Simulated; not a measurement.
The numbers below are computed, except where a source is named.
Species: Tl45+. Configuration: [Kr]. Level of theory: Dirac Kohn-Sham, RPBE, spin-unpolarised, spherical densities, finite nucleus; Fermi nuclear charge, rms radius 5.4759 fm (a radial shooting solver on a logarithmic mesh with Libxc functionals).

Normalised radial functions P(r) = r R(r) (large component), r in bohr:

r	3p3/2	4p1/2	4p3/2
0.000891	0.0062	0.0265	0.0037
0.001133	0.0098	0.0337	0.0057
0.00144	0.0152	0.0433	0.0090
0.001831	0.0237	0.0559	0.0140
0.002309	0.0362	0.0722	0.0213
0.002935	0.0558	0.0947	0.0329
0.003731	0.0855	0.1250	0.0503
0.004743	0.1297	0.1659	0.0763
0.006029	0.1945	0.2203	0.1143
0.007665	0.2874	0.2917	0.1688
0.009744	0.4167	0.3828	0.2444
0.01239	0.5897	0.4941	0.3452
0.01575	0.8081	0.6209	0.4716
0.02002	1.0617	0.7488	0.6164
0.02545	1.3180	0.8486	0.7586
0.03209	1.5070	0.8736	0.8544
0.0408	1.5430	0.7649	0.8484
0.05186	1.2958	0.4622	0.6621
0.06593	0.6722	-0.0454	0.2466
0.08382	-0.3076	-0.6628	-0.3578
0.1066	-1.4335	-1.1519	-0.9596
0.1355	-2.3214	-1.1861	-1.2262
0.1722	-2.5949	-0.5503	-0.8462
0.2189	-2.1623	0.5964	0.1786
0.2783	-1.3340	1.6622	1.3542
0.3509	-0.6046	2.0078	1.9492
0.4461	-0.1776	1.5369	1.6773
0.5672	-0.0313	0.7515	0.9102
0.721	-0.0029	0.2232	0.3009
0.9166	-0.0001	0.0360	0.0547
1.165	0.0000	0.0027	0.0048

3p3/2: eigenvalue -5031.5 eV, 1 radial node at r = 0.0783 bohr, <r> = 0.180 bohr, 90 % of the charge inside 0.269 bohr. 4p1/2: eigenvalue -2574.3 eV, 2 radial nodes at r = 0.0647, 0.195 bohr, <r> = 0.348 bohr, 90 % of the charge inside 0.498 bohr. 4p3/2: eigenvalue -2420.7 eV, 2 radial nodes at r = 0.0732, 0.211 bohr, <r> = 0.371 bohr, 90 % of the charge inside 0.528 bohr.

The calculation behind this needed 0.12 s (wall time) on one thread (processor not recorded).
